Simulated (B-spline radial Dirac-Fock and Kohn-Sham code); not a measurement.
## X-ray scattering factor of U¹¹⁺

System: U¹¹⁺, [Xe] 4f14 5d10 6s2 6p1.

These are calculated numbers from a B-spline atomic structure program; the model is Dirac-Fock densities. f₀ is the Fourier transform of the spherical electron density, S the Waller-Hartree incoherent function, and s = sin θ/λ. The electron scattering factor follows from the Mott-Bethe formula f_e = 0.023934 Å⁻¹·(Z − f₀)/s².

```tsv
s (Å⁻¹)	f₀	S	f_e (Å)
0	81.000	0.000	–
0.05	80.554	0.443	109.578
0.1	79.257	1.676	30.500
0.15	77.219	3.464	15.723
0.2	74.603	5.530	10.410
0.25	71.590	7.655	7.816
0.3	68.359	9.722	6.287
0.35	65.059	11.702	5.264
0.4	61.805	13.610	4.517
0.45	58.674	15.469	3.939
0.5	55.711	17.291	3.474
0.6	50.360	20.819	2.768
0.7	45.759	24.162	2.259
0.8	41.815	27.309	1.877
0.9	38.410	30.251	1.583
1	35.429	32.951	1.354
1.1	32.775	35.380	1.171
1.2	30.376	37.545	1.024
1.4	26.176	41.261	0.804
1.6	22.680	44.467	0.648
1.8	19.870	47.368	0.533
2	17.705	50.043	0.445
2.5	14.344	55.897	0.297
3	12.300	60.495	0.212
3.5	10.499	63.888	0.159
4	8.824	66.417	0.124
5	6.376	70.023	0.082
6	5.133	72.531	0.058
```

f₀ starts at the number of electrons, 81, and has fallen to half at s ≈ 0.84 Å⁻¹. The sum of ⟨r²⟩ over the electrons is 24.38 bohr². For an ion f_e diverges as s goes to zero, because of the net charge.
